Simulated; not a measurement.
Consider the formal exchange of groups at a B–O bond: `CCOBO` + CH₄ → `CBO` + ethanol.

Calculated with an electronic-structure code (gas phase, PBE0-D4/def2-TZVP geometries, no zero-point term in ΔE). CCSD(T)/CBS adds triple-zeta CCSD(T) − MP2 to the extrapolated MP2 energy (def2 sets, frozen cores). This one scheme is used for every species. DFT in def2-TZVPP. B3LYP here is the variant with VWN-RPA as its local correlation; programs differ in this. One conformer a species, not always the lowest.

```json
{"species": "`CCOBO`", "B3LYP energy (Eh)": "-255.93977"}
{"species": "CH₄", "B3LYP energy (Eh)": "-40.53912"}
{"species": "`CBO`", "B3LYP energy (Eh)": "-141.31203"}
{"species": "`CCO`", "B3LYP energy (Eh)": "-155.11293"}
```

(1) Work out ΔE.

Largest T1 diagnostic among the species: 0.012.

Results:

(1) ΔE = (-141.31203) + (-155.11293) − (-255.93977) − (-40.53912) = 0.05393 Eh = +1.47 eV. CCSD(T)/CBS gives +1.44 eV.

In def2-TZVPP, CCSD(T) changes the Hartree–Fock value by −0.06 eV (the triples alone add +0.00 eV) and MP2 changes it by −0.05 eV.

Wall-clock times of runs on species here (5 to 12 atoms): PBE0-D4/def2-TZVPP single point (4 runs), 0.25 to 2.4 s each on 2 to 4 threads; PBE0-D4/def2-TZVP vibrational analysis (3 runs), 1.7 to 63 s each on 2 threads. The processor was Arm Neoverse V1 (where recorded). Some hosts were shared, and the program was a development build.
